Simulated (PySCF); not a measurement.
# Does the structure fit the spectrum?

A compound C8H16 gives the data below (simulated from a calculation) and was assigned the structure `C[C@@H]1CCCC[C@H]1C`.

13C{1H} NMR (computed): δ 45.6 (CH2), 36.7 (CH2, 2C), 34.2 (CH, 2C), 28.7 (CH2), 24.7 (CH3, 2C).

1H NMR (300 MHz, computed): δ 1.64 (m, 1H), 1.46 (m, 2H), 1.43 (m, 1H), 1.23 (m, 1H), 1.08 (m, 2H), 0.91 (m, 6H), 0.62 (m, 2H), 0.33 (m, 1H).

Averaged over atoms made equivalent by symmetry, fast rotation or ring inversion, in vacuum, one computed conformer, relativity neglected. PBE0-D3(BJ)/def2-SVP structure; σ from GIAO-PBE0/pcSseg-1; PySCF 2.14.0 with density-fitted response routines.

Scale: 1H and 13C against TMS (reference shieldings calculated alike).

Question: Compare with the shifts computed for the proposed structure, pairing carbons in order of shift.

Answer: Structure with atom numbers: `[CH3:1][C@@H:2]1[CH2:3][CH2:4][CH2:5][CH2:6][C@H:7]1[CH3:8]` (H(Xn): hydrogen on atom n).

```json
{"atom": "C2", "computed for proposal": "40.5", "given list": "45.6", "difference": "-5.1"}
{"atom": "C7", "computed for proposal": "40.5", "given list": "36.7", "difference": "+3.8"}
{"atom": "C3", "computed for proposal": "37.7", "given list": "36.7", "difference": "+1.0"}
{"atom": "C6", "computed for proposal": "37.7", "given list": "34.2", "difference": "+3.5"}
{"atom": "C4", "computed for proposal": "29.2", "given list": "34.2", "difference": "-5.0"}
{"atom": "C5", "computed for proposal": "29.2", "given list": "28.7", "difference": "+0.5"}
{"atom": "C1", "computed for proposal": "21.9", "given list": "24.7", "difference": "-2.8"}
{"atom": "C8", "computed for proposal": "21.9", "given list": "24.7", "difference": "-2.8"}
```

The rms difference is 3.4 ppm and the largest -5.1 ppm at C2 (sp3 CH in a ring). The proposal also would give 4 carbon signals, not 5. The carbon types in order of shift don't match either: CH, CH, CH2, CH2, CH2, CH2, CH3, CH3 for the proposal against CH2, CH2, CH2, CH, CH, CH2, CH3, CH3 in the data. The proposal doesn't fit.

Question: Which isomer fits?

Answer: cis-1,3-dimethylcyclohexane (C1[C@@H](C)C[C@@H](C)CC1).

- Carbon types of the structure: 2 × CH, 4 × CH2, 2 × CH3, which accounts for all hydrogens.
- δC 34.2: sp3 CH in a ring; saturated and bonded to C and H only.
- δH 1.64, 1.46, 1.43, 1.23, 0.62, 0.33: hydrogen on an sp3 CH2 in a ring; far from electronegative atoms and π systems.
- δH 1.08: hydrogen on an sp3 CH in a ring; far from electronegative atoms and π systems.
- δH 0.91: hydrogen on a methyl carbon; far from electronegative atoms and π systems.

Other isomers checked: C[C@H]1CC[C@H](C)CC1 (rms 3.7 ppm).

This is the structure that produced the data.

Shifts are as computed. Against solution values, carbons near 30 ppm lie about +2 ppm off and those near 130 ppm about +5 ppm. Of 1211 compounds with measured shifts, 218 miss one by over three times the rms of a fit or turn the order of signals round; such compounds aren't used in these exercises. No couplings were computed; multiplicities are counted from neighbouring protons, with m where these are inequivalent, close in shift, in a saturated or five-membered ring or joined by F or P, and br s for small geminal =CH2 splittings.

Run times: 3 timed runs behind this (PBE0/pcSseg-1 NMR shielding; inputs of 24 atoms) needed 39 to 44 s of wall time each, on one thread (processor not recorded).
